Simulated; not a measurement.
Reactions of C2H3ClF2, SMILES `FCC(F)Cl`.

Calculated with an electronic-structure code (gas phase, PBE0-D4/def2-TZVP geometries, no zero-point term in ΔE). CBS: MP2 limit from def2 TZ/QZ plus the TZ coupled-cluster correction, frozen cores. This one scheme is used for every species. DFT in def2-TZVPP. def2 core potentials past Kr. For I outer-core shells are correlated without core-valence functions, which leaves a few kJ/mol of doubt a bond. One conformer a species, not always the lowest.

| reaction | CCSD(T)/CBS(def2) (eV) |
| --- | --- |
| `FCC(F)Cl` + HI → `FCC(F)I` + HCl | -0.12 |
| `FCC(F)Cl` + `C[SiH2]F` → `C[SiH](F)CF` + `FCCl` | -0.02 |
| `FCC(F)Cl` + H–F → `FC(F)Cl` + `CF` | 0.38 |
| `FCC(F)Cl` + NH₃ → `NCF` + `FCCl` | ? |

Question: Fill in the missing values. (Estimate.)

Answer: the program gave: `FCC(F)Cl` + NH₃ → `NCF` + `FCCl`: +0.15 eV.

Largest T1 diagnostic: 0.011, for `FC(F)Cl`.

Wall-clock times of runs on species here: PBE0-D4/def2-TZVP vibrational analysis (11 runs), 1.2 s to 2.2 min each. They ran on 2 to 4 threads of various AMD EPYC and Arm Neoverse processors (where recorded). Some shared hosts; development build.
